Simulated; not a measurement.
The same group exchange along the group B, Al, Ga, In.

Gas-phase electronic energies from the program, PBE0-D4/def2-TZVP geometries. CCSD(T)/CBS adds triple-zeta CCSD(T) − MP2 to the extrapolated MP2 energy (def2 sets, frozen cores). This one scheme is used for every species. DFT in def2-TZVPP. def2 core potentials past Kr. For Ga, In outer-core shells are correlated without core-valence functions, which leaves a few kJ/mol of doubt a bond. Scalar relativity is left out up to krypton. Each species was taken in one conformer, which may not be the lowest.

```json
{"reaction": "`[SiH3]OB(Cl)Cl` + `C=C1C[SiH2]1` → `C=C1C[SiH]1[SiH3]` + `OB(Cl)Cl`", "CCSD(T)/CBS(def2) (eV)": "?"}
{"reaction": "`[SiH3][O][Al]([Cl])[Cl]` + `C=C1C[SiH2]1` → `C=C1C[SiH]1[SiH3]` + `[OH][Al]([Cl])[Cl]`", "CCSD(T)/CBS(def2) (eV)": "1.00"}
{"reaction": "`[SiH3][O][Ga]([Cl])[Cl]` + `C=C1C[SiH2]1` → `C=C1C[SiH]1[SiH3]` + `[OH][Ga]([Cl])[Cl]`", "CCSD(T)/CBS(def2) (eV)": "0.90"}
{"reaction": "`[SiH3][O][In]([Cl])[Cl]` + `C=C1C[SiH2]1` → `C=C1C[SiH]1[SiH3]` + `[OH][In]([Cl])[Cl]`", "CCSD(T)/CBS(def2) (eV)": "0.92"}
```

(1) Fill in the missing values. (Best estimate.)

Largest T1 diagnostic: 0.014, for `[OH][In]([Cl])[Cl]`.

Answers

(1) Computed: `[SiH3]OB(Cl)Cl` + `C=C1C[SiH2]1` → `C=C1C[SiH]1[SiH3]` + `OB(Cl)Cl`: +0.80 eV.

Wall times of runs on species here (5 to 13 atoms): PBE0-D4/def2-TZVPP single point (10 runs), 1.8 to 6 s each on 2 to 4 threads; PBE0-D4/def2-TZVP vibrational analysis (10 runs), 37 s to 2.8 min each on 2 to 4 threads, plus one NVIDIA H100 GPU for one of the runs. They ran on various AMD EPYC and Arm Neoverse processors (where recorded). Some hosts and some GPUs were shared with other jobs. The program was a development build.
